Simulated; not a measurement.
`[CH3][GeH2][CH]=O` → `C=[CH][GeH2][OH]`  (isomerisation)

Isolated molecules relaxed with PBE0-D4/def2-TZVP; ΔE leaves out vibrations. CCSD(T)/CBS is the MP2 limit (def2-TZVPP, def2-QZVPP) plus CCSD(T) − MP2 in def2-TZVPP, frozen cores. For Ge outer-core shells are correlated without core-valence functions, which leaves a few kJ/mol of doubt a bond. Scalar relativity is left out up to krypton. One conformer a species, not always the lowest.

```
            species  MP2/CBS(def2) energy (Eh)
`[CH3][GeH2][CH]=O`                -2230.90830
 `C=[CH][GeH2][OH]`                -2230.93300
```

Problem. Work out ΔE.

Solution. ΔE = (-2230.93300) − (-2230.90830) = -0.02470 Eh = -64.8 kJ/mol. CCSD(T)/CBS gives -60.1 kJ/mol.

Largest T1 diagnostic among the species: 0.013.

From PBE to PBE0 (25 % exact exchange), in def2-TZVPP and without D4, ΔE moves by −8.8 kJ/mol.

Wall-clock times of runs on species here: CCSD(T)/def2-TZVPP single point (2 runs), 1.8 to 2.4 min each. They ran on 4 threads of Arm Neoverse V1 or Arm Neoverse V2. Shared hosts; development build.
